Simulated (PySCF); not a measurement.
Geometry:
```csv
atom,x (Å),y (Å),z (Å)
B1,0.577,0.593,0.387
C2,0.234,0.787,1.963
H3,-0.841,0.859,2.211
H4,0.672,1.751,2.274
H5,0.678,0.023,2.625
C6,2.161,0.369,0.152
H7,2.473,0.310,-0.905
H8,2.570,-0.515,0.675
H9,2.692,1.238,0.577
C10,-0.148,1.726,-0.556
C11,-1.474,1.129,-1.072
C12,-1.650,-0.214,-0.375
N13,-0.294,-0.780,-0.179
C14,-0.307,-1.901,0.762
C15,0.253,-1.235,-1.464
H16,-0.336,2.639,0.031
H17,0.482,2.041,-1.405
H18,-1.459,0.985,-2.164
H19,-2.352,1.761,-0.869
H20,-2.078,-0.076,0.627
H21,-2.287,-0.932,-0.921
H22,0.726,-2.212,0.966
H23,-0.868,-2.754,0.344
H24,-0.771,-1.588,1.703
H25,0.379,-0.382,-2.141
H26,-0.421,-1.975,-1.926
H27,1.236,-1.692,-1.300
```

[PySCF 2.14.0 with density-fitted response routines: NMR shieldings at KT2/pcSseg-1/GIAO; structure optimised with PBE0-D3(BJ)/def2-SVP; a single conformation; no relativistic terms; fast rotation and ring inversion assumed for equivalent nuclei; no solvent]

References, each an isolated molecule treated in the same way: TMS for 13C (σref 183.22), 1H (σref 31.18); BF3·OEt2 for 11B (σref 99.90); 15N (σref 264.30) against NH3.

| atoms | nucleus | count | δ (ppm) |
| --- | --- | --- | --- |
| H3/H4/H5/H7/H8/H9 | 1H | 6 | -0.24 |
| H20/H21 | 1H | 2 | 2.59 |
| C10 | 13C | 1 | 19.0 |
| H18/H19 | 1H | 2 | 1.72 |
| C2/C6 | 13C | 2 | ? |
| N13 | 15N | 1 | 76.8 |
| B1 | 11B | 1 | -1.2 |
| H22/H23/H24/H25/H26/H27 | 1H | 6 | ? |
| C11 | 13C | 1 | 24.3 |
| C12 | 13C | 1 | ? |
| H16/H17 | 1H | 2 | 0.68 |
| C14/C15 | 13C | 2 | ? |

Problem. Fill in the missing shifts.

Solution. 
- C12: 65.0 ppm, carbon bonded to C, N, 2 H
- C14/C15: 46.2 ppm, carbon bonded to N, 3 H
- C2/C6: 8.3 ppm, carbon bonded to B, 3 H
- H22/H23/H24/H25/H26/H27: 2.20 ppm, hydrogen on a carbon bonded to N

A carbon bonded to boron is broadened by the quadrupolar boron nucleus and is often missing from a measured spectrum. Shifts are as computed. Against solution values, carbons near 30 ppm lie about +2 ppm off and those near 130 ppm about -5 ppm. Of 1309 compounds with measured shifts, 239 miss one by over three times the rms of a fit or turn the order of signals round; such compounds aren't used in these exercises. Experimental scales use liquid or dissolved standards, which lie at an offset from isolated NH3 (liquid NH3: subtract about 20 ppm).

Run time: the KT2/pcSseg-1 NMR shielding run behind this (27 atoms in its input) took 93 s of wall time on one thread of Arm Neoverse V1, with a peak memory of 1 GiB. The host was shared with other jobs, which can slow a run.
